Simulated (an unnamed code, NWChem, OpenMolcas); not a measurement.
## C2H6AlN (SMILES CC#[N+][AlH3-]): the energy, rung by rung

C2H6AlN: 10 atoms, total charge 0, spin state singlet. SMILES: `CC#[N+][AlH3-]`. The coordinates come from a PBE0-D4/def2-TZVP relaxation.

```xyz
10

C    -0.9995    1.5443   -1.2166
C    -0.3445    0.5335   -0.4244
N     0.1753   -0.2677    0.2040
Al    1.0996   -1.6823    1.3179
H    -1.4989    2.2585   -0.5600
H    -1.7384    1.0771   -1.8697
H    -0.2611    2.0690   -1.8250
H     0.5381   -2.9911    0.5886
H     0.4910   -1.3171    2.7520
H     2.6213   -1.2753    1.0362
```

Quantity: the energy change with the C1–H7 bond stretched from 1.091 to 1.255 Å, in eV. The values are calculated.

```json
{"level": "HF/6-31G* (spherical functions) (restricted)", "kind": "Hartree–Fock", "program": "NWChem", "value (eV)": "0.41"}
{"level": "SVWN5/6-31G* (spherical functions) (restricted)", "kind": "LDA", "program": "OpenMolcas", "value (eV)": "0.27"}
{"level": "PBE/6-31G* (spherical functions) (restricted)", "kind": "GGA", "program": "unnamed code", "value (eV)": "0.28"}
{"level": "TPSS/6-31G* (spherical functions) (restricted)", "kind": "meta-GGA", "program": "OpenMolcas", "value (eV)": "0.31"}
{"level": "M06-2X/6-31G* (spherical functions) (restricted)", "kind": "hybrid meta-GGA", "program": "NWChem", "value (eV)": "0.34"}
{"level": "PBE0/6-31G* (spherical functions) (restricted)", "kind": "global hybrid", "program": "NWChem", "value (eV)": "0.33"}
{"level": "wB97M-V/6-31G* (spherical functions) (restricted)", "kind": "range-separated hybrid", "program": "unnamed code", "value (eV)": "0.34"}
{"level": "wB97X/6-31G* (spherical functions) (restricted)", "kind": "range-separated hybrid", "program": "unnamed code", "value (eV)": "0.34"}
{"level": "PBE-QIDH/6-31G* (spherical functions) (restricted)", "kind": "double hybrid", "program": "unnamed code", "value (eV)": "0.37"}
{"level": "CCSD/6-31G* (spherical functions) (restricted)", "kind": "coupled cluster or CI", "program": "unnamed code", "value (eV)": "0.33"}
```

The first shape isn't each level's own minimum. The values span 0.27 to 0.41 eV.

Wall time of the runs with 10 atoms in the input: unnamed code (10 runs), 5.4 to 72 s each. They ran on one thread of various AMD EPYC, Arm Neoverse and Intel Xeon processors. Each time covers all that its run computed. The hosts were shared, and the unnamed code was a development build.
